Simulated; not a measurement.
Ideal-gas functions of CH4F2OSi (`O[SiH](F)CF`) at 800 K and 1 bar, from a frequency run at PBE0-D4/def2-TZVP.

Molar mass 98.12 g/mol, point group C1 (symmetry number 1), electronic degeneracy 1, moments of inertia 92.991, 169.658, 208.346 u Å². Harmonic wavenumbers (cm⁻¹, unscaled): 56, 147, 219, 295, 340, 438, 635, 744, 782, 848, 896, 902, 981, 1053, 1243, 1321, 1460, 2276, 3048, 3104, 3904.

Use S(trans) = R[1.5 ln M + 2.5 ln T − 1.1517]; rotational temperatures θ = 24.2544 K / I; S(rot) = R[ln(√π/σ · √(T³/θAθBθC)) + 1.5]; for each mode x = 1.438777 ν̃/T, S = R[x/(eˣ − 1) − ln(1 − e⁻ˣ)] and H = RT x/(eˣ − 1); 1 cm⁻¹ = 0.0119627 kJ/mol; R = 8.31446 J/(mol·K).

Q: By hand: the entropy, in J/(mol·K).

A: Translation 186.6. Rotation: θ = 0.2608, 0.143, 0.1164 K, giving 123.2. Vibration, mode by mode: 27.40, 19.40, 16.11, 13.68, 12.53, 10.51, 7.65, 6.49, 6.13, 5.57, 5.19, 5.15, 4.59, 4.15, 3.17, 2.84, 2.33, 0.72, 0.23, 0.21, 0.06, in all 154.1. Electronic 0.0. Sum 463.9 J/(mol·K).

Q: By hand: H − E and G − E in kJ/mol, counted from the electronic energy.

A: Zero-point energy ½ × 24692 × 0.0119627 = 147.7; thermal vibration 59.9; translation, rotation and pV give 4 RT = 26.6. H − E = 234.2 kJ/mol, and G − E = 234.2 − 800 × 463.9/1000 = -136.9 kJ/mol.

Vibration gives 33 % of the entropy, 46.8 J/(mol·K) of it from the modes under 150 cm⁻¹: soft modes count most, and the harmonic formula is weakest for them. The sum counts one conformer and one mirror image; others add a mixing term.

Wall-clock times of runs on this molecule (9 atoms): PBE0-D4/def2-TZVP relaxation, 30 s; PBE0-D4/def2-TZVP vibrational analysis, 1.7 min. They ran on 4 threads of Intel Xeon at 2.8 GHz. The hosts were shared, and the program was a development build.
